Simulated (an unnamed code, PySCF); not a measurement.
This unnamed-code input computes a CCSD(T)/cc-pVDZ energy:

Unnamed-code input:
```yaml
crystal:
  periodic: [false, false, false]
  atoms:
    - {symbol: B, position_ang: [0.65371031, -0.02164797, -0.12540533]}
    - {symbol: F, position_ang: [1.43477377, -0.38896058, -1.08360252]}
    - {symbol: F, position_ang: [0.96515006, 0.47621150, 1.02159189]}
    - {symbol: O, position_ang: [-0.75478687, -0.19549439, -0.38191664]}
    - {symbol: C, position_ang: [-1.90707606, 0.13962701, 0.54775322]}
    - {symbol: H, position_ang: [-1.44215329, 0.54807012, 1.43719505]}
    - {symbol: H, position_ang: [-2.51281396, 0.86959562, 0.02207254]}
    - {symbol: H, position_ang: [-2.42024379, -0.79656762, 0.73834835]}
    - {symbol: H, position_ang: [-1.01190361, -0.57192356, -1.24367969]}
basis:
  gaussian:
    orbitals: cc-pVDZ
total_charge: 1
magnetization: {spin_polarized: false}
correlation: {method: ccsd_t, electrons: outside_noble_gas}
```

Question: Write an input for the same energy in PySCF and say what it gives.

Answer: 
```python
from pyscf import gto, scf, mp, cc as ccmod

mol = gto.M(
    atom='''
    B     0.65371031   -0.02164797   -0.12540533
    F     1.43477377   -0.38896058   -1.08360252
    F     0.96515006    0.47621150    1.02159189
    O    -0.75478687   -0.19549439   -0.38191664
    C    -1.90707606    0.13962701    0.54775322
    H    -1.44215329    0.54807012    1.43719505
    H    -2.51281396    0.86959562    0.02207254
    H    -2.42024379   -0.79656762    0.73834835
    H    -1.01190361   -0.57192356   -1.24367969
    ''',
    basis='cc-pvdz',
    charge=1,
    spin=0,
    verbose=4,
)

mf = scf.RHF(mol)
mf.conv_tol = 1e-10
mf.max_cycle = 100
mf.kernel()
mp2 = mp.MP2(mf, frozen=5).run()
cc = ccmod.CCSD(mf, frozen=5)
cc.max_cycle = 100
cc.kernel()
et = cc.ccsd_t()
print(f'E(CCSD(T)) = {cc.e_tot + et:.9f}')
```
It gives -339.33041 Eh, and the unnamed code -339.33041 Eh, a difference of 0.00 mEh.

It need not be the lowest isomer of its formula.
